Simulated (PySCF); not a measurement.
**FrF: one state, many levels of theory**

State: ¹Σ⁺ (singlet), closed shell. Set-up: basis Fr cc-pVTZ-X2C, F cc-pVTZ-DK; spin-free X2C with a Gaussian nucleus; PySCF 2.14. De refers to Fr + F in their high-spin ground configurations, without counterpoise correction. A positive dipole means Fr(−)F(+). Levels whose curve was spin-contaminated or gave no clean fit are not listed.

| Level | Re (Å) | ωe (cm⁻¹) | De (eV) | μ (D) | CPU s a point (SCF and correlation, without the integrals) |
| --- | --- | --- | --- | --- | --- |
| RHF | 2.454 | 340 | 3.04 | -8.45 | 1.3 |
| RHF-MP2 | 2.407 | 358 | 5.14 | n/a | 2.2 |
| RHF-SCS-MP2 | 2.418 | 354 | 4.99 | n/a | n/a |
| RHF-CCSD | 2.413 | 356 | 4.70 | n/a | n/a |
| RHF-CCSD(T) | 2.410 | 357 | 4.82 | n/a | 40 |
| PBE | 2.397 | 355 | 5.29 | -7.02 | 2.7 |
| PW91 | 2.395 | 356 | 5.35 | -7.03 | 2 |
| r²SCAN | 2.394 | 356 | 5.13 | -7.30 | 3.6 |
| B3LYP | 2.413 | 352 | 5.00 | -7.48 | 4.8 |
| PBE0 | 2.392 | 361 | 4.94 | -7.39 | 9.3 |
| BHandHLYP | 2.411 | 357 | 4.58 | -7.81 | 3.7 |
| ωB97X-V | 2.404 | 358 | 5.19 | -7.67 | 58 |

Task: Which functional lies closest to RHF-CCSD(T) in De, which farthest, and by how much do they differ from it?

Result: Closest is PBE0 (-1.8 pm in Re, +1.1 % in ωe, +0.12 eV in De against RHF-CCSD(T) in the same basis), farthest PW91 (-1.5 pm in Re, -0.3 % in ωe, +0.53 eV in De). CCSD(T) converges more slowly with the basis than the functionals do and binds too weakly in this one, so the order can change at the basis-set limit.

Task: What does a quarter of exact exchange do here, going from PBE to PBE0?

Result: PBE0 less PBE: -0.5 pm in Re, +1.7 % in ωe, -0.35 eV in De. Exact exchange removes part of the self-interaction that spreads semilocal densities, and in most molecules shortens and stiffens the bond and lowers De.

Task: What does second-order correlation do here, going from RHF to RHF-MP2?

Result: RHF-MP2 less RHF: -4.7 pm in Re, +5.3 % in ωe, +2.10 eV in De. Correlation nearly always deepens the well. The bond shortens, as in weak, metallic or heavy-atom bonds, where dispersion and the correlation of outer-core electrons pull the atoms together.

Correlated steps freeze 35 core orbitals. Spin–orbit coupling is left out, which matters for elements this heavy, above all for dissociation energies. Where the molecule has an RHF reference, its open-shell atoms are computed with UHF.

The whole job (state search and all levels along the bond) took about 22 min on 2 threads of Arm Neoverse V1 (shared host), peak memory 4.4 GiB.
